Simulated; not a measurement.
Reactions of BCl$_{3}$H$_{2}$Si (`B[Si](Cl)(Cl)Cl`).

Isolated molecules relaxed with PBE0-D4/def2-TZVP; ΔE leaves out vibrations. CBS: MP2 limit from def2 TZ/QZ plus the TZ coupled-cluster correction, frozen cores. This one scheme is used for every species. Double bonds are as drawn, so ΔE can hold a change between cis and trans. Functionals use def2-TZVPP. For Br, Se outer-core shells are correlated without core-valence functions, which leaves a few kJ/mol of doubt a bond. Scalar relativity is left out up to krypton. Each species was taken in one conformer, which may not be the lowest. Close contacts that the SMILES don't draw, and that count in the energies: S···B 2.10 Å in `BC([SiH3])=S`.

```
                                                                                     reaction  CCSD(T)/CBS(def2) (kJ/mol)
                            `B[Si](Cl)(Cl)Cl` + `FC/C=C/Br` → `B/C=C/CF` + `Cl[Si](Cl)(Cl)Br`                        -185
`B[Si](Cl)(Cl)Cl` + `CC(C)(C)[Se][Si](C)(C)C` → `C[Si](C)(C)[Se][Si](Cl)(Cl)Cl` + `BC(C)(C)C`                           ?
                                         `B[Si](Cl)(Cl)Cl` + `CCN` → `BCCN` + `Cl[SiH](Cl)Cl`                         -15
                    `B[Si](Cl)(Cl)Cl` + `COC([SiH3])=S` → `BC([SiH3])=S` + `CO[Si](Cl)(Cl)Cl`                           ?
                              `B[Si](Cl)(Cl)Cl` + `BO[SiH3]` → `[SiH3]O[Si](Cl)(Cl)Cl` + `BB`                           0
                                           `B[Si](Cl)(Cl)Cl` + HCl → `Cl[Si](Cl)(Cl)Cl` + BH₃                        -100
```

(1) Fill in the missing values. (Estimate.)

Largest T1 diagnostic: 0.020, for `BC([SiH3])=S`.

Results:

(1) Computed: `B[Si](Cl)(Cl)Cl` + `CC(C)(C)[Se][Si](C)(C)C` → `C[Si](C)(C)[Se][Si](Cl)(Cl)Cl` + `BC(C)(C)C`: -121.5 kJ/mol; `B[Si](Cl)(Cl)Cl` + `COC([SiH3])=S` → `BC([SiH3])=S` + `CO[Si](Cl)(Cl)Cl`: -194.6 kJ/mol.

Wall-clock times of runs on species here (2 to 27 atoms): PBE0-D4/def2-TZVPP single point (19 runs), 0.2 to 16 s each on 2 to 6 threads, plus one NVIDIA H100 GPU for 3 of the runs; PBE0-D4/def2-TZVP vibrational analysis (15 runs), 1.5 s to 4.4 min each on 2 to 4 threads. They ran on various AMD EPYC, Arm Neoverse and Intel Xeon processors (where recorded). Some hosts and some GPUs were shared, and the program was a development build.
